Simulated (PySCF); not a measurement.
# CmN: frontier orbitals

LC-ωPBE at R = 1.813 Å; basis Cm ANO-RCC-VDZP, N ANO-RCC-VDZP; spin-free X2C with a Gaussian nucleus; PySCF 2.14. State: octet, about 7.2 electrons in the 5f shell (Mulliken). Only the outer orbitals are listed, counted within each symmetry.

| spin | orbital | occ. | ε (eV) | on Cm (%) | main shells (%) |
| --- | --- | --- | --- | --- | --- |
| α | 11π | 1 | -8.39 | 49 | 51 N p, 37 Cm d, 10 Cm f |
| α | 11π | 1 | -8.39 | 49 | 51 N p, 37 Cm d, 10 Cm f |
| α | 19σ | 1 | -6.44 | 83 | 62 Cm s, 20 Cm p, 15 N p |
| α | 20σ | 0 | -0.29 | 76 | 42 Cm d, 24 N p, 22 Cm s |
| α | 12π | 0 | 1.56 | 98 | 83 Cm p, 15 Cm d |
| α | 12π | 0 | 1.56 | 98 | 83 Cm p, 15 Cm d |
| β | 10π | 1 | -9.52 | 28 | 71 N p, 16 Cm d, 10 Cm f |
| β | 10π | 1 | -9.52 | 28 | 71 N p, 16 Cm d, 10 Cm f |
| β | 18σ | 1 | -9.43 | 33 | 66 N p, 15 Cm f, 10 Cm d |
| β | 19σ | 0 | -0.22 | 98 | 86 Cm s |
| β | 20σ | 0 | 2.75 | 98 | 65 Cm f, 27 Cm d |
| β | 11π | 0 | 2.78 | 100 | 90 Cm p, 8 Cm d |

Q: Which are the highest filled and the lowest empty level, where do they sit, and how wide is the gap?

A: Highest filled α 19σ at -6.44 eV (in %: 62 Cm s, 20 Cm p, 15 N p); lowest empty α 20σ at -0.29 eV (in %: 42 Cm d, 24 N p, 22 Cm s); the gap at LC-ωPBE is 6.15 eV.

| Quantity | Value |
| --- | --- |
| bond order (Mayer) | 2.88 |
| ⟨S²⟩ | 16.184 |
| charge on Cm (Mulliken, basis-dependent) | 0.49 |
| charge on Cm (Löwdin, basis-dependent) | 0.29 |
| dipole moment (positive dipole means Cm(−)N(+)) | -3.82 D |

Spin–orbit coupling is left out, which matters for elements this heavy, above all for dissociation energies. The state is the lowest single determinant that the PBE0 search found; with open d or f shells the true ground state can be another one.
